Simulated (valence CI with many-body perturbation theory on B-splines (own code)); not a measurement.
**Energy levels of Ra24+**

Calculated by valence CI with perturbative core correlation (CI+MBPT): four valence electrons over a frozen Dirac-Fock core [Kr] 4d10 4f14, a basis of 11 s, 11 p, 10 d, 8 f, 5 g, 2 h functions for each j, with the one-electron correlation potential Σ1, the two-electron term Σ2, the three-electron term Σ3, Breit, model QED; selected CI, second order for the rest, scaled by the run's own slope (own B-spline code, finite nucleus).

No measured levels were compared; by estimate levels hold to about 250 cm⁻¹ or 0.2 % of their energy and the worst to 1 %, as in measured heavy ions of charge 2 to 7. The list stops below the first excitations out of the core.

Levels 1 to 7 of 7, with energies above the lowest level, (5s^2 5p1/2^2) J=0. "Leading %" is the weight of the configuration and term that name the level; weights of strongly mixed levels are sums over their largest components and can fall short. In the jj column 3d3/2^4 stands for four electrons in 3d with j = 3/2. Lifetimes count E1, E2, E3, M1 and M2 decay at the calculated energies, and are blank where another channel may lead or the interval is too uncertain; long ones can be off by a factor of two.

```
No.  Configuration  Term  J  E (cm⁻¹)  Leading %  Lifetime  Second component      g               Leading jj
  1         5s²5p²    ³P  0         0         70              29 % 5s²5p² ¹S             5s^2 5p1/2^2 (99 %)
  2         5s²5p²    ³P  1    384460         99   1.44 μs                    1.499  5s^2 5p1/2 5p3/2 (99 %)
  3         5s²5p²    ¹D  2    403560         63   17.7 μs    36 % 5s²5p² ³P  1.181  5s^2 5p1/2 5p3/2 (99 %)
  4         5s²5p²    ³P  2    803070         63    751 ns    36 % 5s²5p² ¹D  1.316      5s^2 5p3/2^2 (99 %)
  5         5s²5p²    ¹S  0    844730         70    584 ns    29 % 5s²5p² ³P             5s^2 5p3/2^2 (99 %)
  6          5s5p³   ³P°  2    848180         45   79.0 ps    32 % 5s5p³ ⁵S°  1.574  5s 5p1/2^2 5p3/2 (96 %)
  7          5s5p³   ³D°  1    910890         37   5.42 ps    25 % 5s5p³ ¹P°  1.069  5s 5p1/2^2 5p3/2 (94 %)
```

The ionisation energy to 5s²5p ²P°1/2 of the next ion comes out as 720.64 eV (NIST: 740 ± 40 eV (theoretical)). All 7 levels together are meant to be complete up to 921660 cm⁻¹.

Time and hardware: a run of the calculation behind this took 95 s of wall time on one thread of Arm Neoverse V2. The host was shared, so the time is rough.
